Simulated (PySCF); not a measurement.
Species: [Pt(phosphinine)Cl3]-, C₅H₅Cl₃PPt (charge -1 and singlet state).
Bonds: Pt1–P2, Pt1–Cl13, Pt1–Cl14, Pt1–Cl15, P2–C3, P2–C7, C3–C4, C4–C5, C5–C6, C6–C7. Hydrogens: H8 on C3; H9 on C4; H10 on C5; H11 on C6; H12 on C7.

Method: PBE0-D3(BJ)/def2-SVP geometry optimisation, gas phase, def2 core potentials past Kr (PySCF 2.14.0); density fitting, grid level 1; the optimiser is geomeTRIC in internal coordinates, started from a GFN2-xTB structure with every atom displaced at random (about 0.03 Å).

Step 8: E = -55336.5925 eV
```
atom  x, y, z in Å  |  force x, y, z in eV/Å
Pt1    -2.2958    1.7274   -0.2986   -0.019  -0.002   0.011
P2     -0.5392    0.4791   -0.0323    0.067  -0.045  -0.010
C3      0.3047    0.0253    1.3949    0.003   0.019   0.053
C4      1.3774   -0.8637    1.3961   -0.030   0.027  -0.037
C5      1.8986   -1.4600    0.2462    0.023  -0.009   0.038
C6      1.3763   -1.2166   -1.0262   -0.035   0.029   0.036
C7      0.2930   -0.3802   -1.2680   -0.020  -0.019  -0.093
H8     -0.0477    0.4585    2.3341    0.010   0.010   0.016
H9      1.8380   -1.1114    2.3589    0.000   0.020  -0.008
H10     2.7447   -2.1443    0.3450    0.010   0.001   0.008
H11     1.8423   -1.7171   -1.8821   -0.007  -0.002   0.003
H12    -0.0789   -0.2467   -2.2864   -0.013  -0.009  -0.020
Cl13   -1.0494    3.6644    0.1537   -0.015  -0.010  -0.020
Cl14   -4.2345    2.9830   -0.6593    0.016  -0.016   0.012
Cl15   -3.4624   -0.2737   -0.7319    0.010   0.006   0.011
```

Step 9: E = -55336.5943 eV
```
atom  x, y, z in Å  |  force x, y, z in eV/Å
Pt1    -2.2915    1.7287   -0.2938   -0.018  -0.010  -0.031
P2     -0.5284    0.4846   -0.0530   -0.033   0.004   0.000
C3      0.3024    0.0357    1.3823   -0.011   0.019   0.033
C4      1.3666   -0.8605    1.3946    0.044  -0.021   0.017
C5      1.8942   -1.4638    0.2518   -0.034   0.038  -0.014
C6      1.3797   -1.2188   -1.0245    0.039  -0.051  -0.032
C7      0.3009   -0.3828   -1.2855   -0.011   0.018   0.040
H8     -0.0542    0.4747    2.3171    0.001   0.016   0.006
H9      1.8159   -1.1094    2.3623    0.011   0.020  -0.001
H10     2.7368   -2.1515    0.3572    0.000   0.004   0.005
H11     1.8524   -1.7240   -1.8738   -0.003  -0.012  -0.006
H12    -0.0637   -0.2523   -2.3069   -0.003  -0.019  -0.008
Cl13   -1.0451    3.6691    0.1557   -0.043  -0.046  -0.024
Cl14   -4.2459    2.9734   -0.6112    0.035  -0.007   0.000
Cl15   -3.4528   -0.2792   -0.7282    0.025   0.048   0.016
```

Step 10: E = -55336.6008 eV
```
atom  x, y, z in Å  |  force x, y, z in eV/Å
Pt1    -2.2942    1.7226   -0.2959   -0.012  -0.020  -0.018
P2     -0.5363    0.4730   -0.0552   -0.041   0.020  -0.008
C3      0.3044    0.0435    1.3805   -0.031   0.017   0.005
C4      1.3714   -0.8485    1.3934    0.072  -0.031   0.049
C5      1.8989   -1.4562    0.2533   -0.051   0.048  -0.046
C6      1.3760   -1.2238   -1.0221    0.061  -0.077  -0.056
C7      0.2882   -0.4009   -1.2866   -0.002   0.028   0.082
H8     -0.0489    0.4887    2.3137    0.000   0.018  -0.005
H9      1.8251   -1.0897    2.3609    0.018   0.022   0.007
H10     2.7478   -2.1362    0.3590   -0.006   0.004   0.007
H11     1.8509   -1.7296   -1.8699   -0.004  -0.019  -0.006
H12    -0.0830   -0.2814   -2.3072   -0.001  -0.022   0.004
Cl13   -1.0362    3.6422    0.2053   -0.032  -0.032  -0.020
Cl14   -4.2345    2.9881   -0.6035    0.017   0.005  -0.006
Cl15   -3.4624   -0.2678   -0.7816    0.012   0.038   0.010
```

Problem. Estimate the geometry and energy of step 11. (The exact step hangs on the optimiser's Hessian estimate; all steps are aligned on step 10, rigid shifts and turns removed.)

Solution. E = -55336.6330 eV, largest force 0.174 eV/Å
```
atom  x, y, z in Å  |  force x, y, z in eV/Å
Pt1    -2.3084    1.6933   -0.3073    0.005  -0.049   0.044
P2     -0.5742    0.4196   -0.0590   -0.040   0.029  -0.064
C3      0.3114    0.0758    1.3738   -0.034  -0.053  -0.075
C4      1.3991   -0.7906    1.3869    0.081  -0.002   0.130
C5      1.9209   -1.4195    0.2568   -0.079   0.040  -0.138
C6      1.3592   -1.2519   -1.0134    0.108  -0.120  -0.063
C7      0.2336   -0.4836   -1.2816    0.007   0.054   0.156
H8     -0.0272    0.5499    2.2987    0.001   0.028  -0.046
H9      1.8802   -0.9894    2.3502    0.037   0.031   0.027
H10     2.7975   -2.0635    0.3629   -0.017   0.006   0.017
H11     1.8373   -1.7652   -1.8551   -0.009  -0.034   0.002
H12    -0.1702   -0.4148   -2.2952   -0.002  -0.023   0.040
Cl13   -1.0102    3.5000    0.4373    0.036   0.058   0.027
Cl14   -4.1775    3.0580   -0.5751   -0.067   0.058  -0.022
Cl15   -3.5042   -0.1940   -1.0359   -0.029  -0.024  -0.035
```

The energy changes by -0.0323 eV. The first-order estimate −F·Δx gives -0.0089 eV and the mean of the old and new forces, exact on a quadratic surface, -0.0124 eV. The step makes an angle of 85° with the force vector and moves no atom by more than 0.273 Å.

The cost below is that of the whole optimisation. On an Arm Neoverse V2 with one thread, shared host with 96 logical CPUs at a one-minute load of 22, this took 13 min of wall time and 1.1 GiB of memory at its peak.
